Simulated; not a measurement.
Cl₃H₃OSiTi, SMILES `[SiH3][O][Ti]([Cl])([Cl])[Cl]`. Total charge 0; spin multiplicity 1.

```xyz
9

Si    0.415   -1.722    0.135
O     0.027   -0.113    0.014
Ti   -0.379    1.575   -0.122
Cl   -2.476    1.750   -0.692
Cl    0.889    2.482   -1.646
Cl   -0.043    2.536    1.805
H     1.494   -2.011   -0.838
H    -0.798   -2.514   -0.175
H     0.872   -1.983    1.520
```

(1) List the harmonic frequencies (cm⁻¹, unscaled) at PBE0-D4/def2-TZVP. (Estimate.)

(2) Is this a minimum?

(3) Give the ideal-gas thermochemistry at 298.15 K and 1 bar (rigid rotor, harmonic oscillator; point group C3v, symmetry number 3).

(4) And at 400, 500, 600, 800 and 1000 K?

Results:

(1) The program gave: 30, 30, 34, 117, 117, 129, 205, 205, 378, 504, 504, 527, 709, 709, 940, 948, 948, 1067, 2245, 2255, 2255.

(2) Yes, all 21 modes are real.

(3) Zero-point energy 88.9 kJ/mol; H(298) − E = 117.6 kJ/mol; entropy 438.8 J/(mol·K), of which translation 175.0, rotation 119.1, vibration 144.6; G(298) − E = -13.2 kJ/mol. Modes under 100 cm⁻¹ are hindered rotations or soft bends, so the harmonic entropy is rough.

(4) 
```
T (K)  H − E (kJ/mol)  S (J/mol/K)  G − E (kJ/mol)
  400           132.0        480.1           -60.1
  500           147.4        514.4          -109.8
  600           163.7        544.1          -162.8
  800           198.3        593.9          -276.8
 1000           234.9        634.6          -399.7
```

Wall-clock times of runs on this molecule (9 atoms): PBE0-D4/def2-TZVP relaxation, 3.6 min; PBE0-D4/def2-TZVP vibrational analysis, 5.7 min. They ran on 4 threads of Arm Neoverse V2. The hosts were shared, so the times are rough. The program was a development build.
